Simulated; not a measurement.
Results of a calculation; reference values are marked as such.
Species: the seaborgium ion Sg100+. Configuration: [He] 2s2 2p2 (the NIST ground configuration). Code: a radial shooting solver on a logarithmic mesh with Libxc functionals. Model: Dirac Kohn-Sham, PBE, spin-unpolarised, spherical densities, finite nucleus; open shells fill j = l - 1/2 first; Fermi nuclear charge, rms radius 5.97 fm (estimated from 0.836 A^(1/3) + 0.57 fm).

Radial electron density D(r) = 4 pi r^2 rho(r):

r (bohr),D(r) (e/bohr)
0.000891,43.49
0.001097,54.58
0.001351,67.69
0.001663,82.81
0.002048,99.67
0.002541,118.3
0.003129,136.2
0.003852,152.3
0.004743,164.4
0.005839,170.2
0.00719,167.7
0.008923,156.0
0.01099,137.7
0.01353,117.2
0.01665,100.4
0.0205,91.78
0.02545,91.08
0.03133,91.51
0.03858,84.05
0.0475,64.98
0.05848,39.64
0.07258,17.33
0.08936,5.385
0.11,1.070
0.1355,0.1232
0.1668,0.007252
0.207,0.0001601

D(r) has 2 maxima, at r = 0.00613, 0.0294 bohr, and minima at 0.0231 bohr, inside which lie 2.74 electrons.

The run behind this needed 0.03 s of wall time on one thread (processor not recorded).
